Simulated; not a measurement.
System: BNH3, charge 0, doublet. BNH3 (SMILES B[NH], doublet).
B3LYP-D3(BJ)/def2-TZVP minimum from the program:
```xyz
5

B     -0.6755     0.1489    -0.0061
N      0.6301    -0.0972     0.0059
H     -1.4467    -0.7808    -0.0183
H     -1.1064     1.2696    -0.0052
H      1.5198    -0.5528     0.0128
```
Charge 0, spin multiplicity 2.

Atomisation energy term by term, kcal/mol (programs: the program). Radicals and triplets start from unrestricted determinants; spin-orbit coupling is neglected. Correlated methods leave the cores frozen. Rows without X2C or -DK are non-relativistic. CBS(X,Y): correlation extrapolated as X^-3, Hartree-Fock from the larger set. A bracket is a step between two methods taken in the basis named. '+ core + X2C': CCSD(T) terms for core correlation (cc-pwCVTZ) and scalar relativity (cc-pVTZ-DK). Where a partner has so few electrons that a lower coupled-cluster level is exact, that level stands in.

```tsv
term	basis	kcal/mol
Hartree-Fock	cc-pVQZ	277.53
CCSD correlation	CBS(cc-pVTZ,cc-pVQZ)	93.98
(T)	CBS(cc-pVTZ,cc-pVQZ)	5.54
CCSDT(Q) - CCSD(T)	cc-pVTZ	0.59
CCSDTQ - CCSDT(Q)	cc-pVDZ	-0.03
core correlation	cc-pwCVTZ	1.99
scalar relativity	X2C, cc-pVTZ-DK	-0.29
minus zero-point energy	B3LYP-D3(BJ)/def2-TZVP, harmonic	-19.07
sum: D0		360.2
```

The step beyond CCSD(T) by other levels: CCSDTQ in cc-pVDZ 0.66; CCSDT(Q) in cc-pVDZ 0.69 kcal/mol.
